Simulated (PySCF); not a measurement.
Isomers of C4H5F3O2Si, mass 170.001 u with the commonest isotopes. Level of theory: PBE0/pcSseg-1 in PySCF (dipole) on a GFN2-xTB geometry, gas phase. One conformer each, none proved a minimum here; rigid rotors.

Question: Order these by rotational constant A, largest first.
A. `[O:1]=[CH:2]/[C:3](=[CH:4]/[C:5]([F:6])([F:7])[F:8])[SiH2:9][OH:10]` with O1–C2–C3–C4 47°, C2–C3–Si9–O10 -130°, C3–Si9–O10–H -62°
B. `[O:1]=[CH:2][O:3]/[C:4]([SiH3:5])=[CH:6]\[C:7]([F:8])([F:9])[F:10]` with O1–C2–O3–C4 0°, C2–O3–C4–Si5 0°
C. `[O:1]=[CH:2]/[C:3]([SiH3:4])=[CH:5]/[O:6][C:7]([F:8])([F:9])[F:10]` with O1–C2–C3–Si4 0°, C3–C5–O6–C7 180°

Answer: C (2317 MHz), B (2209 MHz), A (1344 MHz).

Question: Order these by dipole moment, smallest first.
A. `[O:1]=[CH:2]/[C:3]([SiH3:4])=[CH:5]/[O:6][C:7]([F:8])([F:9])[F:10]` with O1–C2–C3–Si4 0°, C3–C5–O6–C7 180°
B. `[O:1]=[CH:2][O:3]/[C:4]([SiH3:5])=[CH:6]\[C:7]([F:8])([F:9])[F:10]` with O1–C2–O3–C4 0°, C2–O3–C4–Si5 0°
C. `[O:1]=[CH:2]/[C:3](=[CH:4]/[C:5]([F:6])([F:7])[F:8])[SiH2:9][OH:10]` with O1–C2–C3–C4 47°, C2–C3–Si9–O10 -130°, C3–Si9–O10–H -62°

Answer: C (1.22 D), B (1.37 D), A (1.52 D).

Question: Order these by rotational constant C, largest first.
A. `[O:1]=[CH:2]/[C:3]([SiH3:4])=[CH:5]/[O:6][C:7]([F:8])([F:9])[F:10]` with O1–C2–C3–Si4 0°, C3–C5–O6–C7 180°
B. `[O:1]=[CH:2]/[C:3](=[CH:4]/[C:5]([F:6])([F:7])[F:8])[SiH2:9][OH:10]` with O1–C2–C3–C4 47°, C2–C3–Si9–O10 -130°, C3–Si9–O10–H -62°
C. `[O:1]=[CH:2][O:3]/[C:4]([SiH3:5])=[CH:6]\[C:7]([F:8])([F:9])[F:10]` with O1–C2–O3–C4 0°, C2–O3–C4–Si5 0°

Answer: B (631.6 MHz), C (567.4 MHz), A (469.4 MHz).

```csv
SMILES,point group,Ia (u·Å²),Ib (u·Å²),Ic (u·Å²),κ,μa (D),μb (D),μc (D)
O=C/C(=C/C(F)(F)F)[SiH2]O,C1,375.92,541.05,800.15,-0.15,0.40,1.07,0.44
O=C/C([SiH3])=C/OC(F)(F)F,near Cs,218.08,951.24,1076.67,-0.93,1.38,0.65,0.01
O=CO/C([SiH3])=C\C(F)(F)F,Cs,228.80,756.16,890.76,-0.88,1.34,0.29,0.00
```

Cost: 3 timed runs behind this (PBE0/pcSseg-1 NMR shielding; inputs of 15 atoms) needed 77 s to 2.4 min of wall time each, on one thread of Intel Xeon at 2.5 GHz or Intel Xeon at 2.7 GHz. The hosts were shared with other jobs, which can slow a run.
